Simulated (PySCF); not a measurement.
Al(H)2(F)(HOMe) (CH₆AlFO), SMILES CO.[F][AlH2] (of its parts, which are bonded in the computed structure), neutral, multiplicity 1.

Geometry: B3LYP-D3(BJ)/def2-SVP.

Level of theory: PySCF with PBE0/def2-TZVP.

Isolated molecule, no solvent.

The total energy is -459.04363 hartree, the highest occupied level is -7.73 eV and the lowest empty level comes out as -0.23 eV. The orbital gap is 7.50 eV, the dipole moment is 4.94 D and the quadrupole, principal values (traceless, Buckingham form, about the centre of nuclear charge) comes out as -7.49, -0.04, 7.54 D·Å. The mean static polarisability is 44.6 bohr³ (6.61 Å³) and the polarisability, principal values is 39.9, 44.6, 49.3 bohr³.
